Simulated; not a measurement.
Ionisation ladder of plutonium, from Pu44+ to Pu65+. Each ion is in the ground configuration listed by NIST, and IE = E(next ion) - E(this ion). Calculated with a radial shooting solver on a logarithmic mesh with Libxc functionals: scalar-relativistic Kohn-Sham, PBE, spin-polarised, spherical densities, finite nucleus; open shells are filled with parallel spins first (spin-orbit coupling, left out, can overturn this in heavy ions); Fermi nuclear charge, rms radius 5.8948 fm.

species      configuration  E (hartree)  IE, Delta-SCF (eV)  -e(HOMO) (eV)     HOMO  <r> HOMO (bohr)  IE, NIST (eV)    kind  error (eV)
Pu44+        [Kr] 4d10 4f4  -28350.0703              2161.7         2124.7    4f up            0.294           2150  theory       +11.7
Pu45+        [Kr] 4d10 4f3  -28270.6300              2237.8         2200.4    4f up            0.292           2230  theory        +7.8
Pu46+        [Kr] 4d10 4f2  -28188.3907              2314.9         2277.1    4f up            0.289           2310  theory        +4.9
Pu47+        [Kr] 4d10 4f1  -28103.3206              2392.7         2354.6    4f up            0.287           2390  theory        +2.7
Pu48+            [Kr] 4d10  -28015.3889              2801.7         2767.6       4d            0.308           2774  theory       +27.7
Pu49+             [Kr] 4d9  -27912.4291              2874.4         2840.2  4d down            0.307           2844  theory       +30.4
Pu50+             [Kr] 4d8  -27806.7958              2947.5         2913.2  4d down            0.305           2918  theory       +29.5
Pu51+             [Kr] 4d7  -27698.4760              3020.9         2986.4  4d down            0.303           2997  theory       +23.9
Pu52+             [Kr] 4d6  -27587.4597              3094.5         3059.9  4d down            0.302           3072  theory       +22.5
Pu53+             [Kr] 4d5  -27473.7401              3187.8         3152.2    4d up            0.300           3146  theory       +41.8
Pu54+             [Kr] 4d4  -27356.5897              3263.8         3228.0    4d up            0.298           3290  theory       -26.2
Pu55+             [Kr] 4d3  -27236.6482              3340.1         3304.1    4d up            0.297           3366  theory       -25.9
Pu56+             [Kr] 4d2  -27113.9033              3416.6         3380.5    4d up            0.295           3449  theory       -32.4
Pu57+             [Kr] 4d1  -26988.3451              3493.3         3457.2    4d up            0.294           3527  theory       -33.7
Pu58+                 [Kr]  -26859.9673              3930.9         3896.3       4p            0.295           3836  theory       +94.9
Pu59+    [Ar] 3d10 4s2 4p5  -26715.5096              4006.0         3971.6  4p down            0.294           3911  theory       +95.0
Pu60+    [Ar] 3d10 4s2 4p4  -26568.2933              4080.2         4046.3  4p down            0.293           3993  theory       +87.2
Pu61+    [Ar] 3d10 4s2 4p3  -26418.3497              4176.2         4140.8    4p up            0.292           4068  theory      +108.2
Pu62+    [Ar] 3d10 4s2 4p2  -26264.8786              4252.6         4217.5    4p up            0.291           4496  theory      -243.4
Pu63+    [Ar] 3d10 4s2 4p1  -26108.5982              4328.1         4293.5    4p up            0.289           4585  theory      -256.9
Pu64+        [Ar] 3d10 4s2  -25949.5417              4831.9         4795.2       4s            0.276           4807  theory       +24.9
Pu65+        [Ar] 3d10 4s1  -25771.9745              4919.5         4882.5    4s up            0.275           4890  theory       +29.5

Reference values: NIST Atomic Spectra Database (exp. = measured, semi-emp. = semi-empirical, theory = theoretical value adopted there). The ionisation energy per charge of the ion left behind rises most, in proportion, at Pu48+ ([Kr] 4d10), from 49.849 to 57.177 eV. Open shells are spherical and high-spin; term and fine-structure splittings are not resolved. Spin-orbit splitting is averaged out at the scalar-relativistic level.

Cost: 23 timed runs behind this needed 0.13 to 0.21 s of wall time each (median 0.18 s), on one thread (processor not recorded).
